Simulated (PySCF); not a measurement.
Simulated absorption spectrum

Species: C7H12GaN.
SMILES: `[CH3][Ga@@H-]([NH3+])[c]1ccccc1`

Computed with TDDFT CAM-B3LYP/def2-SVPD, vertical, gas phase, core orbitals frozen in the response (PySCF). Isolated species at its PBE0-D3(BJ)/def2-SVP geometry (one conformer only). The CAM-B3LYP/def2-SVPD calculation is non-relativistic and has no spin–orbit coupling, an omission that weighs most on gallium. Torsions of this conformer, `[CH3:1][Ga@@H-:2]([NH3+:3])[c:4]1[cH:5][cH:6][cH:7][cH:8][cH:9]1`: C1–Ga2–C4–C5 -11°.

Computed states:

```csv
state,E (eV),f
S1,5.37,0.0001
S2,5.83,0.030
S3,6.01,0.040
S4,6.08,0.0019
S5,6.28,0.028
S6,6.33,0.045
S7,6.44,0.0020
S8,6.46,0.0047
S9,6.81,0.546
S10,6.85,0.364
```

Each state is given a Gaussian of 0.25 eV full width at half maximum, with ε(max) = 2.175×10⁸ f / Δν̃ (Δν̃ the width in cm⁻¹). The width is an assumption, not a result. The curve ends short of the highest state used, and states not computed would add to its high-energy end.

Question: What does the envelope look like, and where are its maxima?

Answer: 
| λ (nm) | ε (L mol⁻¹ cm⁻¹) |
| --- | --- |
| 198.4 | 7058 |
| 199.5 | 6015 |
| 200.7 | 5000 |
| 201.8 | 4460 |
| 203.0 | 4378 |
| 204.1 | 4653 |
| 205.3 | 5099 |
| 206.5 | 5467 |
| 207.6 | 5627 |
| 208.8 | 5587 |
| 209.9 | 5388 |
| 211.1 | 5031 |
| 212.2 | 4589 |
| 213.4 | 3990 |
| 214.6 | 3295 |
| 215.7 | 2619 |
| 216.9 | 1911 |
| 218.0 | 1343 |
| 219.2 | 852 |
| 220.3 | 526 |
| 221.5 | 290 |
| 222.7 | 150 |
| 223.8 | 78 |
| 225.0 | 38 |
| 226.1 | 21 |
| 227.3 | 13 |
| 228.5 | 11 |
| 229.6 | 10 |
| 230.8 | 10 |
| 231.9 | 10 |
| 233.1 | 9 |
| 234.2 | 7 |
| 235.4 | 6 |
| 236.6 | 5 |
| 237.7 | 3 |
| 238.9 | 2 |
| 240.0 | 1 |
| 241.2 | 1 |
| 242.3 | 1 |
| 243.5 | 0 |
| 244.7 | 0 |
| 245.8 | 0 |
| 247.0 | 0 |
| 248.1 | 0 |

Maxima: 208 nm (5.96 eV), ε about 5600, made up of S2 (27%) and S3 (70%) (ε in L mol⁻¹ cm⁻¹; maxima over ε = 5, shares over 10%). At its high-energy end, 6.25 eV, the curve is still rising (ε about 7100, from S5 and S6).

Question: Coming from long wavelengths, where does ε first pass 100 L mol⁻¹ cm⁻¹?

Answer: At about 223 nm (5.55 eV), 0.18 eV above S1.

Question: On this curve, what absorbance would a 10⁻⁵ mol/L sample give at 222 nm over a 1 cm path?

Answer: 222 nm is 5.585 eV, where ε is about 220 L mol⁻¹ cm⁻¹, so A = ε c l ≈ 0.0022 (Beer–Lambert, with the gas-phase spectrum and the assumed width).

Question: What would ε be at 5.96 eV, the highest of these maxima, with half the width (0.125 eV)?

Answer: About 6330 L mol⁻¹ cm⁻¹ against 5640, a factor of about 1.1; a lone state at its own centre would give exactly 2.

All these states lie below the vertical ionisation energy of 8.63 eV (ΔSCF).

Time and hardware: the TDDFT CAM-B3LYP/def2-SVPD run behind this (21 atoms in its input) needed 10 min on one thread of Arm Neoverse V2, with a peak memory of 1.6 GiB. The host was shared with other jobs.
